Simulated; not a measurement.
Cartesian coordinates (Å):
```xyz
24

C     -0.7304     1.1490     0.6606
C      0.4867     1.3811    -0.3813
B     -0.5310    -1.5681     0.4143
B      1.0339    -0.9247     1.0017
B     -1.0300     0.8827    -1.0065
B      0.8657     0.8223     1.1947
B     -0.4991    -0.2426     1.5993
B      0.8085    -1.3126    -0.7323
B     -0.8616    -0.8644    -1.1992
B      0.5024     0.2074    -1.6032
B      1.6651     0.1704    -0.2532
B     -1.6617    -0.2056     0.2493
H     -1.1856     2.0453     1.0772
H      0.7560     2.4156    -0.5849
H     -0.9259    -2.6550     0.7246
H      1.7680    -1.5354     1.7232
H     -1.6840     1.6905    -1.5906
H      1.3678     1.5933     1.9530
H     -0.8963    -0.2352     2.7257
H      1.3946    -2.2125    -1.2617
H     -1.4823    -1.4319    -2.0507
H      0.8677     0.5328    -2.6928
H      2.8053     0.4711    -0.4429
H     -2.8340    -0.1735     0.4757
```
Charge 0, spin multiplicity 1.

Method: frozen-core CCSD(T)/def2-SVP // B3LYP-D3(BJ)/def2-SVP run with an electronic-structure code.

- HF energy = -329.38388 Ha
- MP2 correlation energy = -1.27285 Ha

Question: Estimate the CCSD correlation energy, the (T) correction, the total energy and the T1 diagnostic.

Answer: 
```json
{
 "CCSD correlation energy": "-1.32534 Ha",
 "(T) correction": "-0.06743 Ha",
 "CCSD(T) total energy": "-330.77665 Ha",
 "T1 diagnostic": "0.009"
}
```
